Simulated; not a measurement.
Reactions of CH5NOSi, SMILES `N=C[SiH2]O`.

Computed with an electronic-structure code on PBE0-D4/def2-TZVP structures; ΔE is electronic, products minus reactants. CCSD(T)/CBS adds triple-zeta CCSD(T) − MP2 to the extrapolated MP2 energy (def2 sets, frozen cores). This one scheme is used for every species, atoms too. Functionals use def2-TZVPP. No spin–orbit coupling; open shells (•) take unrestricted orbitals. Spin–orbit coupling would lower the free atoms: a little for C, O, Si. Each species was taken in one conformer, which may not be the lowest.

```
                                                         reaction  ωB97X-V (kJ/mol)  r2SCAN-D4 (kJ/mol)  CCSD(T)/CBS(def2) (kJ/mol)
`N=C[SiH2]O` + `F[Si](S)(Cl)Cl` → `O[SiH2]S[Si](F)(Cl)Cl` + `C=N`               -76                 -79                         -78
                                  `N=C[SiH2]O` → `C=N` + `O[SiH]`               194                 202                         185
        `N=C[SiH2]O` + `O[SiH](F)F` → `O[SiH2]O[SiH](F)F` + `C=N`              -125                -123                        -128
                          `N=C[SiH2]O` + BH₃ → `B[SiH2]C=N` + H₂O               117                 110                         114
                `N=C[SiH2]O` + `CNC=O` → `CN(C=N)C=O` + `O[SiH3]`                -2                  -6                           2
                         `N=C[SiH2]O` → C• + 5 H• + N• + O• + Si•              3308                3285                        3302
                                     `N=C[SiH2]O` → `NC1O[SiH2]1`               107                 102                         119
              `N=C[SiH2]O` + `[SiH3]S` → `O[SiH2]S[SiH3]` + `C=N`               -73                 -76                         -76
```

Largest T1 diagnostic: 0.016, for `O[SiH]`.

Wall-clock times of runs on species here (3 to 12 atoms): PBE0-D4/def2-TZVPP single point (16 runs), 0.2 to 10 s each on 2 to 4 threads, plus one NVIDIA H100 GPU for one of the runs; PBE0-D4/def2-TZVP vibrational analysis (11 runs), 0.8 s to 2 min each on 2 to 4 threads. They ran on various AMD EPYC, Arm Neoverse and Intel Xeon processors (where recorded). Some hosts and some GPUs were shared with other jobs. The program was a development build.
